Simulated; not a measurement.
Consider the ligand exchange at a Ge–N bond: `[CH3][GeH]([NH2])[CH]=O` + H–F → `[CH3][GeH]([F])[CH]=O` + NH₃.

Computed with an electronic-structure code on PBE0-D4/def2-TZVP structures; ΔE is electronic, products minus reactants. CCSD(T)/CBS is the MP2 limit (def2-TZVPP, def2-QZVPP) plus CCSD(T) − MP2 in def2-TZVPP, frozen cores. This one scheme is used for every species. DFT in def2-TZVPP. B3LYP here is the variant with VWN-RPA as its local correlation; programs differ in this. For Ge outer-core shells are correlated without core-valence functions, which leaves a few kJ/mol of doubt a bond. Scalar relativity is left out up to krypton. One conformer a species, not always the lowest.

```
             level  ΔE (kJ/mol)
          B3LYP-D4        -66.2
            B2PLYP        -66.7
SCS-MP2/def2-QZVPP        -59.5
      HF/CBS(def2)        -77.9
```

**Question.** What does CCSD(T)/CBS give? (Estimate.)

**Answer.** The program gave: -55.6 kJ/mol. The listed levels differ from it by -10.6, -11.1, -3.9, -22.3 kJ/mol.

Largest T1 diagnostic among the species: 0.013.

The D4 term adds +6.4 kJ/mol with B3LYP and +3.6 kJ/mol with PBE0; it sums over pairs of atoms, weighted by their polarisabilities, and B3LYP, whose exchange is more repulsive, gets the larger term. In def2-TZVPP, CCSD(T) changes the Hartree–Fock value by +19.3 kJ/mol (the triples alone add +2.0 kJ/mol) and MP2 changes it by +22.7 kJ/mol.

CCSD(T)/CBS has its own doubt, a few kJ/mol and more with outer-core shells, so smaller differences from it don't rank the levels.

Wall-clock times of runs on species here (2 to 12 atoms): PBE0-D4/def2-TZVPP single point (4 runs), 0.15 to 8.6 s each; CCSD(T)/def2-TZVPP single point (4 runs), 0.25 s to 7 min each. They ran on 2 to 4 threads of various AMD EPYC, Arm Neoverse and Intel Xeon processors (where recorded). Some hosts were shared with other jobs. The program was a development build.
